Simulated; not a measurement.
The aim was a calculation of C$_{5}$H$_{15}$Si$_{2}$Te, charge +1, singlet, geometry from GFN2-xTB (a state made from the parent by changing its charge) (all electrons, no relativity) with HF/STO-3G.

Here is a job for the program.
Input:
```yaml
crystal:
  periodic: [false, false, false]
  atoms:
    - {symbol: C, position_ang: [1.95084803, 2.23945495, 0.80969155]}
    - {symbol: Si, position_ang: [1.99250483, 0.39831355, 0.36694922]}
    - {symbol: C, position_ang: [3.74316667, -0.30208848, 0.42587202]}
    - {symbol: Te, position_ang: [0.16387073, -1.07846258, -0.23598735]}
    - {symbol: Si, position_ang: [-1.89728743, 0.59387950, -0.11481422]}
    - {symbol: C, position_ang: [-1.50849125, 1.97806375, -1.35965234]}
    - {symbol: C, position_ang: [-3.32893433, -0.52916364, -0.63939321]}
    - {symbol: C, position_ang: [-1.98695200, 1.16253066, 1.69752908]}
    - {symbol: H, position_ang: [0.93882288, 2.62797331, 0.88741374]}
    - {symbol: H, position_ang: [2.47401107, 2.82694245, 0.05725821]}
    - {symbol: H, position_ang: [2.45010685, 2.42053276, 1.75999029]}
    - {symbol: H, position_ang: [4.41328243, 0.25578786, -0.22573038]}
    - {symbol: H, position_ang: [4.15229768, -0.24944174, 1.43314636]}
    - {symbol: H, position_ang: [3.76534205, -1.34339194, 0.11368850]}
    - {symbol: H, position_ang: [-1.33014580, 1.57435102, -2.35255237]}
    - {symbol: H, position_ang: [-0.63912404, 2.56655930, -1.08128800]}
    - {symbol: H, position_ang: [-2.35035908, 2.65948820, -1.43500874]}
    - {symbol: H, position_ang: [-3.44089075, -1.37546140, 0.03382252]}
    - {symbol: H, position_ang: [-4.26926024, 0.01511968, -0.63743018]}
    - {symbol: H, position_ang: [-3.18190932, -0.92202446, -1.64240026]}
    - {symbol: H, position_ang: [-2.85232387, 1.80084632, 1.84739235]}
    - {symbol: H, position_ang: [-2.09068546, 0.31477122, 2.36927122]}
    - {symbol: H, position_ang: [-1.11130901, 1.72451573, 2.00959583]}
basis:
  gaussian:
    orbitals: STO-3G
hamiltonian:
  xc: hf
total_charge: 1
scf: {max_iter: 200}
```

The log (banner, timings and long lists left out):

```
Error: invalid value for `basis.gaussian`: such a run doesn't read scf.max_iter; remove what it names
```

Question: Why isn't this the intended calculation, and what should change?

Answer: A plane-wave key was typed in a Gaussian-basis run. The program stops before any SCF cycle: `Error: invalid value for 'basis.gaussian': such a run doesn't read scf.max_iter; remove what it names`. Mend: drop it.
```diff
 total_charge: 1
-scf: {max_iter: 200}
```
The mended run converges to -7314.10736 Eh.
